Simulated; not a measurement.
The numbers below are computed, except where a source is named.
Ionisation ladder of terbium, from Tb23+ to Tb44+. Each ion is in the ground configuration listed by NIST, and IE = E(next ion) - E(this ion). Code: a radial shooting solver on a logarithmic mesh with Libxc functionals. Model: scalar-relativistic Kohn-Sham, exchange-only LDA, spin-polarised, spherical densities, point nucleus; open shells are filled with parallel spins first (spin-orbit coupling, left out, can overturn this in heavy ions).

species      configuration  E (hartree)  IE, Delta-SCF (eV)  -e(HOMO) (eV)     HOMO  <r> HOMO (bohr)  IE, NIST (eV)       kind  error (eV)
Tb23+             [Kr] 4d6  -11470.3174              770.87         751.24  4d down            0.542            772     theory        -1.1
Tb24+             [Kr] 4d5  -11441.9885              822.13         801.74    4d up            0.536            816     theory        +6.1
Tb25+             [Kr] 4d4  -11411.7759              863.90         843.27    4d up            0.530            866     theory        -2.1
Tb26+             [Kr] 4d3  -11380.0282              906.17         885.30    4d up            0.525            909     theory        -2.8
Tb27+             [Kr] 4d2  -11346.7273              948.88         927.81    4d up            0.520            954     theory        -5.1
Tb28+             [Kr] 4d1  -11311.8564              992.00         970.75    4d up            0.515            997     theory        -5.0
Tb29+                 [Kr]  -11275.4012              1178.1         1156.8       4p            0.506           1165     theory       +13.1
Tb30+    [Ar] 3d10 4s2 4p5  -11232.1079              1221.7         1200.5  4p down            0.502           1208     theory       +13.7
Tb31+    [Ar] 3d10 4s2 4p4  -11187.2130              1264.8         1243.9  4p down            0.499           1256     theory        +8.8
Tb32+    [Ar] 3d10 4s2 4p3  -11140.7328              1320.8         1298.8    4p up            0.495           1301     theory       +19.8
Tb33+    [Ar] 3d10 4s2 4p2  -11092.1938              1365.9         1344.0    4p up            0.492           1393     theory       -27.1
Tb34+    [Ar] 3d10 4s2 4p1  -11041.9985              1410.5         1388.9    4p up            0.488           1443     theory       -32.5
Tb35+        [Ar] 3d10 4s2  -10990.1635              1564.9         1544.1       4s            0.475           1559     theory        +5.9
Tb36+        [Ar] 3d10 4s1  -10932.6527              1616.0         1594.9    4s up            0.472           1610  semi-emp.        +5.6
Tb37+            [Ar] 3d10  -10873.2662              2760.9         2709.8       3d            0.210           2750     theory       +10.9
Tb38+             [Ar] 3d9  -10771.8049              2866.3         2814.6  3d down            0.208           2852     theory       +14.3
Tb39+             [Ar] 3d8  -10666.4700              2972.8         2920.6  3d down            0.206           2961     theory       +11.8
Tb40+             [Ar] 3d7  -10557.2208              3080.3         3027.7  3d down            0.204           3078     theory        +2.3
Tb41+             [Ar] 3d6  -10444.0212              3188.6         3135.6  3d down            0.202           3189     theory        -0.4
Tb42+             [Ar] 3d5  -10326.8414              3329.6         3274.5    3d up            0.200           3300     theory       +29.6
Tb43+             [Ar] 3d4  -10204.4816              3443.1         3387.4    3d up            0.198           3458     theory       -14.9
Tb44+             [Ar] 3d3  -10077.9513              3557.6         3501.5    3d up            0.196           3573     theory       -15.4

Reference values: NIST Atomic Spectra Database (exp. = measured, semi-emp. = semi-empirical, theory = theoretical value adopted there). Errors are taken from the NIST values before rounding. The ionisation energy per charge of the ion left behind rises most, in proportion, at Tb37+ ([Ar] 3d10), from 43.675 to 72.655 eV. Open shells are spherical and high-spin; term and fine-structure splittings are not resolved. Spin-orbit splitting is averaged out at the scalar-relativistic level.

Timing: 23 timed runs behind this took 0.11 to 0.18 s of wall time each (median 0.15 s), on one thread (processor not recorded).
